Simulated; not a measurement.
The numbers below are computed, except where a source is named.
Species: Rg. Configuration: [Rn] 5f14 6d10 7s0.5 7d0.5 (fractional occupations, a model configuration).

Code: a radial shooting solver on a logarithmic mesh with Libxc functionals. Model: Dirac Kohn-Sham, LDA (Slater exchange, Perdew-Wang correlation), spin-unpolarised, spherical densities, finite nucleus; open shells fill j = l - 1/2 first; Fermi nuclear charge, rms radius 6.05 fm (estimated from 0.836 A^(1/3) + 0.57 fm).

Energy parts (hartree):
| part | energy |
|---|---|
| total | -46175.0034 |
| kinetic | 65191.2249 |
| electron-nucleus | -127232.3782 |
| Hartree | 16534.0051 |
| exchange-correlation | -667.8552 |

Orbitals (lengths in bohr, moments of r in powers of bohr; r(90%) holds 90 % of the orbital's charge):
\begin{tabular}{lrrrrrr}
orbital & occ. & eigenvalue (hartree) & r(90%) & <r^4> & <r> & <r^2> \\ \hline
1s1/2 & 2 & -6856.807 & 0.0190 & 6.641e-08 & 0.01000 & 0.0001458 \\
2s1/2 & 2 & -1386.657 & 0.0663 & 8.010e-06 & 0.04102 & 0.002073 \\
2p1/2 & 2 & -1351.745 & 0.0559 & 4.179e-06 & 0.03188 & 0.001337 \\
2p3/2 & 4 & -973.6843 & 0.0735 & 0.00001223 & 0.04509 & 0.002485 \\
3s1/2 & 2 & -370.2861 & 0.162 & 0.0002884 & 0.1086 & 0.01368 \\
3p1/2 & 2 & -352.9266 & 0.154 & 0.0002323 & 0.1004 & 0.01194 \\
3p3/2 & 4 & -261.7597 & 0.186 & 0.0005031 & 0.1239 & 0.01791 \\
3d3/2 & 4 & -234.1232 & 0.165 & 0.0003031 & 0.1056 & 0.01311 \\
3d5/2 & 6 & -218.3443 & 0.173 & 0.0003689 & 0.1121 & 0.01463 \\
4s1/2 & 2 & -104.9562 & 0.335 & 0.005435 & 0.2331 & 0.06162 \\
4p1/2 & 2 & -96.43590 & 0.332 & 0.005229 & 0.2285 & 0.05973 \\
4p3/2 & 4 & -70.56678 & 0.392 & 0.01018 & 0.2717 & 0.08395 \\
4d3/2 & 4 & -57.18269 & 0.389 & 0.009671 & 0.2631 & 0.07978 \\
4d5/2 & 6 & -52.96073 & 0.404 & 0.01136 & 0.2747 & 0.08670 \\
4f5/2 & 6 & -35.36894 & 0.387 & 0.009375 & 0.2540 & 0.07450 \\
4f7/2 & 8 & -34.13170 & 0.394 & 0.01010 & 0.2594 & 0.07754 \\
5s1/2 & 2 & -26.84099 & 0.651 & 0.07936 & 0.4619 & 0.2390 \\
5p1/2 & 2 & -23.04015 & 0.666 & 0.08675 & 0.4695 & 0.2480 \\
5p3/2 & 4 & -15.66353 & 0.787 & 0.1689 & 0.5553 & 0.3462 \\
5d3/2 & 4 & -10.10094 & 0.849 & 0.2267 & 0.5888 & 0.3930 \\
5d5/2 & 6 & -9.05153 & 0.887 & 0.2696 & 0.6148 & 0.4284 \\
6s1/2 & 2 & -4.72140 & 1.34 & 1.449 & 0.9541 & 1.015 \\
6p1/2 & 2 & -3.37685 & 1.45 & 1.974 & 1.022 & 1.170 \\
5f5/2 & 6 & -2.53373 & 1.09 & 0.6333 & 0.7235 & 0.6106 \\
5f7/2 & 8 & -2.31921 & 1.12 & 0.7040 & 0.7415 & 0.6418 \\
6p3/2 & 4 & -1.90102 & 1.81 & 4.782 & 1.266 & 1.799 \\
6d3/2 & 4 & -0.42810 & 2.65 & 22.40 & 1.739 & 3.533 \\
7s1/2 & 0.5 & -0.42571 & 3.66 & 78.31 & 2.506 & 7.099 \\
6d5/2 & 6 & -0.32502 & 2.94 & 33.74 & 1.901 & 4.258 \\
7d3/2 & 0.5 & -0.01645 & 22.5 & 106200 & 15.52 & 269.0 \\
7d5/2 & 0 & -0.01628 & 22.6 & 109400 & 15.69 & 274.0 \\
\end{tabular}

The highest occupied level is 7d3/2 at -0.448 eV. The density falls to 0.001 e/bohr^3 at r = 4.20 bohr. The electron density at the nucleus is 3.183e+07 e/bohr^3.

Run on one thread of a shared host, so times are rough (Arm Neoverse V2): 0.23 s of CPU time, 0.23 s wall, 16 iterations on 2440 mesh points.
